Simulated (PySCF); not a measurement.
From computed data to an observable: dipole moment from atomic charges

Ga(H)(OH)2(OH2) (GaH₅O₃), SMILES O.[OH][GaH][OH] (of its parts, which are bonded in the computed structure), neutral, multiplicity 1. Atoms are numbered in the order given.

```xyz
9

Ga     0.3118     0.3660     0.0000
H      1.7438     0.9819     0.0000
O     -0.7261     0.2313     1.4834
H     -0.4451     0.7337     2.2521
O     -0.7261     0.2313    -1.4834
H     -0.4451     0.7337    -2.2521
O      0.2283    -1.7470     0.0000
H     -0.3641    -1.7592    -0.7748
H     -0.3641    -1.7592     0.7748
```
Charge 0, spin multiplicity 1.

Geometry optimised at PBE0-D3(BJ)/def2-SVP. The structure was generated by enumeration; whether it is a known compound was not checked. The values are those of a single conformer.

Charges (e) from B3LYP/def2-TZVP in PySCF:

```
atom     IAO  Mulliken
----  ------  --------
Ga1    0.929     0.545
H2    -0.175    -0.107
O3    -0.805    -0.625
H4     0.351     0.301
O5    -0.805    -0.625
H6     0.351     0.301
O7    -0.620    -0.505
H8     0.388     0.358
H9     0.388     0.358
```

The dipole moment of the full density is 0.97 D.

Task: What dipole moment does each set of point charges give, and which comes closer to that of the density?

Result: 
μ = Σ q r, and 1 e Å = 4.8032 D.
IAO: Σ q r = (0.417, 0.029, 0.000) e Å, |μ| = 2.01 D.
Mulliken: Σ q r = (0.247, -0.130, 0.000) e Å, |μ| = 1.34 D.
Mulliken comes closer in size. Point charges leave out the atoms' own dipoles (lone pairs, polarised bonds); fits to the potential absorb them, partitions of the density don't.
